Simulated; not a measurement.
`C[CH2][Al]([CH3])[F]` + BH₃ → `[BH2][Al]([CH3])[CH2]C` + H–F  (formal exchange of groups at the Al–F bond)

Computed with an electronic-structure code on PBE0-D4/def2-TZVP structures; ΔE is electronic, products minus reactants. CBS: MP2 limit from def2 TZ/QZ plus the TZ coupled-cluster correction, frozen cores. This one scheme is used for every species. Each species was taken in one conformer, which may not be the lowest.

`C[CH2][Al]([CH3])[F]`:

```xyz
13

C    -0.809    1.577    0.276
C     0.502    0.995    0.803
Al    0.934   -0.803    0.177
C    -0.161   -1.876   -1.018
F     2.360   -1.458    0.715
H    -0.997    2.584    0.662
H    -1.669    0.961    0.555
H    -0.813    1.646   -0.815
H     1.343    1.652    0.547
H     0.498    0.976    1.901
H     0.261   -2.868   -1.191
H    -0.274   -1.385   -1.991
H    -1.173   -2.002   -0.619
```

BH₃:

Z-matrix (Å, degrees):
```
B
H 1 1.193
H 1 1.193 2 120.0
H 1 1.193 2 120.0 3 180.0
```

`[BH2][Al]([CH3])[CH2]C`:

Cartesian coordinates in Å:
```
B -1.717 -1.110 -1.097
Al 0.078 -0.048 -0.681
C 1.269 0.510 -2.140
C 0.564 0.416 1.172
C -0.413 0.014 2.275
H -1.782 -2.310 -1.132
H -2.768 -0.570 -1.319
H 2.259 0.806 -1.782
H 1.400 -0.271 -2.895
H 0.843 1.375 -2.663
H 1.554 -0.023 1.363
H 0.743 1.500 1.198
H -0.573 -1.068 2.298
H -0.064 0.307 3.271
H -1.395 0.474 2.132
```

H–F:

```xyz
2

F     0.453    0.031    0.071
H    -0.453   -0.031   -0.071
```

```csv
species,SCS-MP2/def2-QZVPP energy (Eh)
`C[CH2][Al]([CH3])[F]`,-460.76035
BH₃,-26.53621
`[BH2][Al]([CH3])[CH2]C`,-386.84338
H–F,-100.36288
```

Problem. Work out ΔE.

Solution. ΔE = (-386.84338) + (-100.36288) − (-460.76035) − (-26.53621) = 0.09030 Eh = +56.7 kcal/mol. CCSD(T)/CBS gives +53.7 kcal/mol.

Largest T1 diagnostic among the species: 0.011.

From PBE to PBE0 (25 % exact exchange), in def2-TZVPP and without D4, ΔE moves by +0.8 kcal/mol. In def2-TZVPP, CCSD(T) changes the Hartree–Fock value by −5.2 kcal/mol (the triples alone add −0.6 kcal/mol) and MP2 changes it by −3.0 kcal/mol.

Wall times of runs on species here (2 to 15 atoms): PBE0-D4/def2-TZVPP single point (4 runs), 0.15 to 3.7 s each on 2 to 4 threads; CCSD(T)/def2-QZVPP single point (2 runs), 0.75 to 4.6 s each on 2 threads; PBE0-D4/def2-TZVP vibrational analysis (3 runs), 1.2 s to 3.3 min each on 2 to 4 threads; PBE0-D4/def2-TZVP relaxation (4 runs), 0.76 to 60 s each on 2 to 4 threads; MP2/def2-QZVPP single point (2 runs), 28 to 34 s each on 4 threads; CCSD(T)/def2-TZVPP single point (4 runs), 0.25 s to 16 min each on 2 to 4 threads. The processor was Arm Neoverse V1 (where recorded). Some hosts were shared, so the times are rough. The program was a development build.
